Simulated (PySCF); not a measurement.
**Core-level binding energies of Cu(IH)(SH)**

Compound: Cu(IH)(SH), C3H5CuN2S (singlet state).
Geometry (PBE0-D3(BJ)/def2-SVP, Å), atoms numbered from 1 in this order:
```
atom  x, y, z in Å
Cu1    0.1081    0.0287   -2.1415
C2     0.1088    0.0266   -0.2388
N3    -0.2711    1.0176    0.6004
C4    -0.1407    0.6749    1.9282
C5     0.3454   -0.5941    1.9376
N6     0.4848   -0.9527    0.6147
H7    -0.6110    1.9074    0.2593
H8    -0.3933    1.3453    2.7444
H9     0.5960   -1.2534    2.7634
H10    0.8302   -1.8456    0.2876
S11    0.1379    0.0730   -4.3013
H12   -1.0797   -0.5103   -4.4030
```

Computed with delta-SCF UKS SCAN, pcX-2 on the ionised atom (unc-x2c-TZVPall on a metal), pcseg-1 elsewhere, spin-free X2C in PySCF. These are vertical core ionisation energies against the vacuum level, from separate self-consistent calculations with and without the core hole.

Task: Give the core binding energies atom by atom.

Result: 
| atom(s) | bonded to | level | binding energy (eV) | 2p1/2 (eV) | count |
| --- | --- | --- | --- | --- | --- |
| S11 | H and Cu | S 1s | 2474.65 | – | 1 |
| Cu1 | S and C | Cu 2p3/2 | 937.41 | 958.07 | 1 |
| N3/N6 | 2 C and H | N 1s | 407.24 | – | 2 |

Task: Which photon wavelength matches the Cu 2p3/2 of Cu1 threshold?

Result: λ = hc/E = 12398.42 eV Å / 937.41 eV = 13.226 Å.

Atoms equivalent by their bonding share one computed value, that of the first of them. Not every level is listed. The 2p values add to the ΔSCF energy of one spin-free hole a correction within the shell (spin–orbit coupling, ligand field). 2p1/2 minus 2p3/2 (ligand field included): Cu 20.65 eV. Satellites of the metal's 2p lines aren't described. No level of carbon is listed. Geometry: PBE0-D3(BJ)/def2-SVP; no solvent, vibrations or thermal averaging. Metal 2p energies of this one-determinant scheme are less reliable than its 1s energies.

Hardware: one thread, Intel Xeon at 2.50 GHz (x86_64), shared host with 64 logical CPUs at a one-minute load of 62. Cost: 3.4 min of wall time, 0.70 GiB resident at most.
